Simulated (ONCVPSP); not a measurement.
## Plane-wave convergence, ONCV potential for rhodium

rhodium, optimised norm-conserving Vanderbilt (ONCV), made with ONCVPSP 4.0.1 (LDA (Perdew-Zunger), scalar-relativistic). Core [Ar] 3d10, reference 4s2 4p6 4d8 (charge +1). Waves: 4s: rc 1.15 bohr, ncon 4, nbas 7, qcut 6.9 1/bohr, 1 projector; 4p: rc 1.70 bohr, ncon 4, nbas 7, qcut 7.7 1/bohr, 2 projectors, debl 3.4 Ha; 4d: rc 1.40 bohr, ncon 3, nbas 7, qcut 6.7 1/bohr, 2 projectors, debl 2.7 Ha; f scattering state at 0.17 Ha: rc 1.75 bohr, ncon 5, nbas 10, qcut 6.3 1/bohr, 2 projectors, debl 2.7 Ha. Local part: polynomial inside 0.80 bohr (lpopt 5, dvloc0 6 Ha). Core correction: Teter function fitted to the true core (icmod 2), fcfact 0.6.

**Question.** For each optimised wave give the share of its norm inside rc, the residual kinetic energy above qcut (Ha) and the cutoffs (Ha) for errors of 10, 1, 0.1 and 0.01 mHa per electron.

**Answer.**

| wave | norm inside rc | residual KE | 10 mHa | 1 mHa | 0.1 mHa | 0.01 mHa |
| --- | --- | --- | --- | --- | --- | --- |
| 4s | 0.727 | 8.8e-03 | 23.4 | 77.4 | 95.6 | 134.6 |
| 4p | 0.927 | 1.9e-07 | 13.1 | 16.6 | 19.6 | 22.1 |
| p projector 2 | 0.090 | 6.6e-06 | 11.2 | 14.7 | 17.6 | 28.1 |
| 4d | 0.497 | 1.9e-03 | 18.6 | 25.6 | 92.6 | not reached |
| d projector 2 | 0.074 | 2.6e-03 | 19.2 | 24.8 | 45.1 | 100.0 |
| f projector 1 | 0.008 | 7.6e-05 | 3.7 | 12.3 | 19.1 | 81.5 |
| f projector 2 | 0.168 | 6.5e-02 | 27.0 | 100.3 | 158.0 | 172.8 |

The occupied waves need 77 Ha and 96 Ha for 1 and 0.1 mHa. Rows with under 1 % of the norm inside rc give no meaningful cutoff. Note: ghosts flagged at negative energy: d at -71.8 eV, s at -68.8 eV; no localised positive-energy state flagged. A true bound ghost makes a file unfit for plane-wave use. 1 of 4 tests not solved or not reliable.

Run time: the ONCVPSP run behind this took 7.9 s (wall time) on one thread (processor not recorded).
